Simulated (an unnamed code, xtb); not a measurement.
One start relaxed at several levels (xtb for GFN2-xTB, else the unnamed code in def2-TZVP; correlated levels with the program's default frozen cores; the unnamed code runs restricted): C2H2F2Si (intended: SMILES FC1=C[Si@@H]1F), every atom displaced at random, sigma 0.10 A.

```xyz
7

F     -1.6281     1.6294    -0.4534
C     -0.4401     0.4849    -0.2463
C      0.6256     0.0943    -0.7384
Si     0.2327    -0.5494     0.6758
F     -0.6622    -1.7908     0.2650
H      1.3935     0.0324    -1.4520
H      0.4786     0.0992     1.9493
```
Charge 0, spin multiplicity 1.

MP2 started from a stationary point reached with PBE0/def2-TZVP. Bonds are judged by distance (1.2 times the sum of covalent radii, 1.32 for bridging hydrogen, 1.5 where pieces are held stiffly; atoms across a flat four-ring of two O, N, S or halogen bridges, and doubly bridged s-block atoms, are not joined).

| level | first stationary point | lowering from it (kcal/mol) | final structure | point group | C–C bonds (Å) | C–F bonds (Å) | C–Si bonds (Å) | lowest mode (cm⁻¹) | rough cost (core-s, shared machine) |
|---|---|---|---|---|---|---|---|---|---|
| GFN2-xTB | minimum | 0.0 | same bonds | C1 | 1.343 | 1.340 | 1.854 to 1.864 | 131 | - |
| PBE | minimum | 0.0 | same bonds | C1 | 1.347 | 1.337 | 1.794 to 1.818 | 167 | 60 |
| PBE0 | minimum | 0.0 | same bonds | C1 | 1.337 | 1.318 | 1.778 to 1.800 | 176 | 100 |
| MP2 | minimum | 0.0 | same bonds | C1 | (withheld) | (withheld) | (withheld) | (withheld) | 300 (from a pre-relaxed start) |

**Question.** Estimate the withheld MP2 entries.

**Answer.** 
- MP2, C–C bonds (Å): 1.348
- MP2, C–F bonds (Å): 1.327
- MP2, C–Si bonds (Å): 1.784 to 1.809
- MP2, lowest mode (cm⁻¹): 177

GFN2-xTB: Another start of this set ends 25.2 kcal/mol lower at this level (FC#C[SiH2]F; Cs).
PBE: Another start of this set ends 49.4 kcal/mol lower at this level (C#C[SiH](F)F; Cs).
PBE0: Another start of this set ends 51.4 kcal/mol lower at this level (C#C[SiH](F)F; Cs).
MP2: Another start of this set ends 65.1 kcal/mol lower at this level (C#C[SiH](F)F; Cs).
